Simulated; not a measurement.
## One reagent, a row of partners

Four-centre ligand exchange: CH₄ meets different compounds of Si. Each row is one chosen step, not always the lowest open to these reactants.

Gas-phase electronic energies, without zero-point energy, by CCSD(T) at an estimated basis limit (MP2 extrapolated from triple and quadruple zeta, plus CCSD(T) − MP2 in triple zeta); the program, def2-TZVPP and QZVPP, frozen cores, on PBE0-D4/def2-TZVP structures. Extrapolation: Hartree–Fock as exp(−7.88 √X), correlation as X^−2.97. All energies, in eV, count from the separated reactants, without counterpoise correction; the start and end structures are the complexes reached by relaxing down from the saddle, and deeper ones may exist. Brackets give SMILES, or, where every atom is bracketed, only which atoms are joined. Steps whose reference was doubtful or whose search ended elsewhere are left out.

| reactants | products | broken | formed | start structure | saddle | end structure | saddle by PBE0-D4/TZ |
| --- | --- | --- | --- | --- | --- | --- | --- |
| Si₂H₆ ([SiH3][SiH3]) + CH₄ | CH₆Si ([CH3][SiH3]) + SiH₄ | C–H, Si–Si | C–Si, H–Si | -0.044 | 3.594 | 0.034 | 3.333 |
| CH₇NSi ([CH3][SiH2][NH2]) + CH₄ | C₂H₈Si (C[SiH2]C) + NH₃ | C–H, N–Si | C–Si, H–N | -0.053 | 2.818 | 0.439 | 2.580 |
| CH₆OSi ([CH3][O][SiH3]) + CH₄ | CH₆Si ([CH3][SiH3]) + CH₄O ([CH3][OH]) | C–H, O–Si | C–Si, H–O | -0.052 | 2.857 | 0.855 | 2.619 |
| SiH₂Cl₂ ([Cl][SiH2][Cl]) + CH₄ | CH₅ClSi ([CH3][SiH2][Cl]) + HCl | Cl–Si, C–H | Cl–H, C–Si | -0.036 | ? | 0.924 | 2.423 |
| SiH₂OF₂ ([OH][SiH]([F])[F]) + CH₄ | CH₄F₂Si ([CH3][SiH]([F])[F]) + H₂O | C–H, O–Si | C–Si, H–O | -0.046 | 3.022 | 0.996 | 2.753 |
| SiF₄ ([F][Si]([F])([F])[F]) + CH₄ | CH₃F₃Si ([CH3][Si]([F])([F])[F]) + HF | C–H, F–Si | C–Si, F–H | -0.027 | 3.060 | 1.199 | 2.761 |

(1) Fit a straight line of the saddle against the PBE0-D4 saddle to the 5 complete rows, and use it to predict the missing value.

(2) How do the PBE0-D4 saddles lie against the coupled-cluster estimate?

No T1 diagnostic of these runs exceeds 0.013.

For scale, one of the runs: CCSD(T)/def2-TZVPP, 289 basis functions, launched by `dft run in.yaml --threads 8 --pin off --events-out ev --progress --plain --max-ram 19148MiB`. The run took 59 s on 8 CPU threads of a Oxide Virtual Turin-like (shared host), with 9 GiB of host memory at its peak.

Answers

(1) Means: x̄ = 2.809, ȳ = 3.070. Σ(x − x̄)(y − ȳ) = 0.3759 and Σ(x − x̄)² = 0.3686, so the slope is 1.020 (correlation 1.00). For x = 2.423: y = 3.070 + 1.020 × (2.423 − (2.809)) = 2.676 eV. The calculation gives 2.672 eV, so the line misses by 0.004 eV (this x lies outside the fitted range).

Above its own start structure that saddle lies 2.708 eV.

(2) All lower, by 0.237 to 0.299 eV.
